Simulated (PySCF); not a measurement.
Level dependence for [PdCl6]2-, [Cl₆Pd]2-

Cartesian coordinates in Å; atom numbers follow the order of the lines, from 1:
```xyz
7

Pd    0.000   -0.001    0.000
Cl   -0.019   -0.011    2.324
Cl    0.020    0.010   -2.325
Cl    2.324    0.004    0.020
Cl   -2.326    0.004   -0.022
Cl   -0.008    2.322    0.011
Cl    0.009   -2.328   -0.008
```

Total charge -2.

Two-component X2C with spin–orbit coupling, PySCF, GFN2-xTB geometry. At PBE0/pcSseg-1 (x2c-TZVPall-2c with free s on Pd), spin–orbit X2C, in dichloromethane: σ(Pd, atom 1), ppm = -1420.

How do these values move with PBE0/pcSseg-1 (x2c-TZVPall-2c with free s on Pd), spin–orbit X2C, in water; PBE0/pcSseg-1 (x2c-TZVPall-2c with free s on Pd), spin–orbit X2C?

Results:


| level | σ(Pd, atom 1), ppm | basis functions |
| --- | --- | --- |
| PBE0/pcSseg-1 (x2c-TZVPall-2c with free s on Pd), spin–orbit X2C, in water | -1391 | 233 |
| PBE0/pcSseg-1 (x2c-TZVPall-2c with free s on Pd), spin–orbit X2C | -1547 | 233 |

σ(Pd, atom 1), ppm: from -1547 (PBE0/pcSseg-1 (x2c-TZVPall-2c with free s on Pd), spin–orbit X2C) to -1391 (PBE0/pcSseg-1 (x2c-TZVPall-2c with free s on Pd), spin–orbit X2C, in water).

Run times: 3 timed runs behind this (inputs of 7 atoms) took 10 to 12 min of wall time each, on one thread of Arm Neoverse V1. The hosts were shared, so the times are rough.
